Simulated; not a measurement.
Results of a calculation; reference values are marked as such.
All-electron atom: Db+ in [Rn] 5f14 6d2 7s2.

Level of theory: non-relativistic Kohn-Sham, RPBE, spin-unpolarised, spherical densities, point nucleus; relativity is left out, which matters for an element this heavy (a radial shooting solver on a logarithmic mesh with Libxc functionals).

Energy parts (hartree):
| part | energy |
|---|---|
| total | -35130.7234 |
| kinetic | 35124.5658 |
| electron-nucleus | -83317.8780 |
| Hartree | 13604.2111 |
| exchange-correlation | -541.6224 |

Orbitals (lengths in bohr, moments of r in powers of bohr; <r^-3> diverges for s and p1/2):
| orbital | occ. | eigenvalue (hartree) | <r^4> | <r> | <r^-3> |
|---|---|---|---|---|---|
| 1s | 2 | -4858.236 | 1.922e-07 | 0.01439 | - |
| 2s | 2 | -865.7053 | 0.00002944 | 0.05992 | - |
| 2p | 6 | -841.2907 | 0.00001811 | 0.05045 | 42510 |
| 3s | 2 | -227.9964 | 0.0009084 | 0.1477 | - |
| 3p | 6 | -215.7006 | 0.0007773 | 0.1396 | 9901 |
| 3d | 10 | -192.7369 | 0.0004822 | 0.1203 | 1829 |
| 4s | 2 | -61.79931 | 0.01593 | 0.3078 | - |
| 4p | 6 | -55.85457 | 0.01592 | 0.3053 | 2728 |
| 4d | 10 | -44.70384 | 0.01544 | 0.2973 | 471.2 |
| 4f | 14 | -29.04346 | 0.01318 | 0.2769 | 130.3 |
| 5s | 2 | -14.19144 | 0.2454 | 0.6137 | - |
| 5p | 6 | -11.69174 | 0.2834 | 0.6322 | 723.4 |
| 5d | 10 | -7.20555 | 0.4056 | 0.6796 | 108.7 |
| 5f | 14 | -1.70746 | 1.288 | 0.8458 | 19.63 |
| 6s | 2 | -2.27472 | 6.119 | 1.361 | - |
| 6p | 6 | -1.54663 | 9.691 | 1.509 | 113.9 |
| 6d | 2 | -0.49762 | 47.66 | 2.128 | 9.055 |
| 7s | 2 | -0.38479 | 282.4 | 3.519 | - |
| 7p | 0 | -0.25249 | 628.7 | 4.271 | 11.17 |

The highest occupied level is 7s at -10.471 eV. Summed over all electrons, <r^2> = 81.71 bohr^2, which gives a Langevin (diamagnetic) susceptibility term of -64.7 x 10^-6 cm^3/mol. The density falls to 0.001 e/bohr^3 at r = 4.87 bohr. Virial ratio -V/T = 2.00018. The electron density at the nucleus is 8.393e+05 e/bohr^3.

Run time: the calculation behind this took 0.18 s (wall time) on one thread (processor not recorded).
